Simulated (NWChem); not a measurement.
BNH$_{5}$F; SMILES of its parts BF.N

```xyz
8

B     -0.6637     0.2555     0.0000
H     -1.3048     0.1719     1.0286
H     -1.3048     0.1719    -1.0286
F      0.3279     1.2351     0.0000
N      0.2376    -1.1835     0.0000
H      0.8395    -1.2230    -0.8242
H     -0.3651    -2.0071     0.0000
H      0.8395    -1.2230     0.8242
```
Atoms are numbered in this order, from 1.

All runs: NWChem. Pople sets run with spherical d functions. Structure relaxed at the B3LYP/6-31G* (spherical d) level. Ions are spin-unrestricted doublets at the neutral geometry; other ion states weren't tried. Functional: LC-ωPBE (HJS hole) with 6-31G*; rows give the range parameter ω in 1/bohr.

For range parameter (1/bohr) 0.15:

```yaml
vertical ionisation energy, ΔSCF (eV): 9.64
"−ε(HOMO) (eV)": 7.61
```

Q: What are these values for range parameter (1/bohr) 0.60?

A: 
- vertical ionisation energy, ΔSCF (eV) = 10.58
- −ε(HOMO) (eV) = 10.88
